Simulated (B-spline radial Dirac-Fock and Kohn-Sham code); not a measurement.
**Relative photoemission cross sections at Ag Lα (2984.4 eV): 4s, 4p1/2, 4p3/2, Dy to Th**

The computed values come from a B-spline atomic structure program: the independent-particle Dirac-Slater model, thresholds from Dirac-Fock. Cross sections are relative to C 1s, computed as 1.747 kb at this energy; β is from the dipole term. Free atoms in their tabulated ground configurations, whose changes along a row show as steps; without correlation, outer binding energies come out low.

```csv
Z,element,σ 4s,σ 4p1/2,σ 4p3/2,β 4p3/2,binding 4p3/2 (eV)
66,Dy,3.98,4.75,9.27,1.73,305.1
67,Ho,4.11,4.93,9.67,1.73,316.2
68,Er,4.24,5.11,10.1,1.73,327.5
69,Tm,4.37,5.28,10.5,1.73,338.9
70,Yb,4.49,5.45,10.9,1.73,350.4
71,Lu,4.62,5.64,11.3,1.72,371.3
72,Hf,4.75,5.82,11.8,1.72,392.9
73,Ta,4.89,6.00,12.3,1.72,415.1
74,W,5.01,6.18,12.7,1.71,438.0
75,Re,5.14,6.36,13.2,1.71,461.6
76,Os,5.26,6.52,13.7,1.70,485.9
80,Hg,5.73,7.13,15.8,1.67,588.7
81,Tl,5.84,7.27,16.3,1.66,622.3
82,Pb,5.94,7.39,16.8,1.64,656.8
86,Rn,6.32,7.77,19.0,1.59,803.9
88,Ra,6.48,7.89,20.2,1.55,892.8
89,Ac,6.55,7.92,20.7,1.54,937.2
90,Th,6.61,7.95,21.3,1.51,982.3
```
